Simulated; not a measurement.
Species: the tin ion Sn+. Configuration: [Kr] 4d10 5s2 5p(up 1, down 0). Method: scalar-relativistic Kohn-Sham, LDA (Slater exchange, Perdew-Wang correlation), spin-polarised, spherical densities, finite nucleus; Fermi nuclear charge, rms radius 4.6519 fm; computed with a radial shooting solver on a logarithmic mesh with Libxc functionals.

X-ray form factor f0, the Fourier transform of the density (f0(0) = 49):

sin(theta)/lambda (1/angstrom)  f0 (electrons)
0.05                                    48.201
0.1                                     46.104
0.15                                    43.327
0.2                                     40.371
0.25                                    37.492
0.3                                     34.783
0.4                                     29.988
0.5                                     26.102
0.6                                     23.102
0.8                                     19.070
1                                       16.349
1.25                                    13.466
1.5                                     10.906
2                                        7.357

Timing: the run behind this took 0.28 s on one thread (processor not recorded).
